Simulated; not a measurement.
Values are calculated unless marked as measured or tabulated.
The oganesson ion Og28+, 90 electrons, occupied as [Hg] 5f(5/2: 6, 7/2: 4) (not the ground configuration). Level of theory: Dirac Kohn-Sham, BLYP, spin-unpolarised, spherical densities, finite nucleus; Fermi nuclear charge, rms radius 6.14 fm (estimated from 0.836 A^(1/3) + 0.57 fm) (a radial shooting solver on a logarithmic mesh with Libxc functionals).

Unscreened Slater integrals over Kohn-Sham orbitals (cm^-1). Large and small components are both included.

F0(5f7/2,5f7/2): 348090
F2(5f7/2,5f7/2): 180570
F4(5f7/2,5f7/2): 122800
F6(5f7/2,5f7/2): 92452
F0(5f7/2,5f5/2): 351080
F2(5f7/2,5f5/2): 181860
F4(5f7/2,5f5/2): 123610
G2(5f7/2,5f5/2): 181000
G4(5f7/2,5f5/2): 123120
G6(5f7/2,5f5/2): 92689
F0(5f7/2,6s1/2): 295450
G3(5f7/2,6s1/2): 71166
F0(5f7/2,5d5/2): 360090
F2(5f7/2,5d5/2): 186850
F4(5f7/2,5d5/2): 127420
G1(5f7/2,5d5/2): 231170
G3(5f7/2,5d5/2): 148550
G5(5f7/2,5d5/2): 108490
F0(5f5/2,5f5/2): 354180
F2(5f5/2,5f5/2): 183340
F4(5f5/2,5f5/2): 124610
F0(5f5/2,6s1/2): 296990
G3(5f5/2,6s1/2): 68365
F0(5f5/2,5d5/2): 363460
F2(5f5/2,5d5/2): 188670
F4(5f5/2,5d5/2): 128700
G1(5f5/2,5d5/2): 232220
G3(5f5/2,5d5/2): 149550
G5(5f5/2,5d5/2): 109290
F0(6s1/2,6s1/2): 267400
F0(6s1/2,5d5/2): 302010
G2(6s1/2,5d5/2): 64521
F0(5d5/2,5d5/2): 374230
F2(5d5/2,5d5/2): 197260
F4(5d5/2,5d5/2): 136210

Timing: the run behind this took 0.13 s of wall time on one thread (processor not recorded).
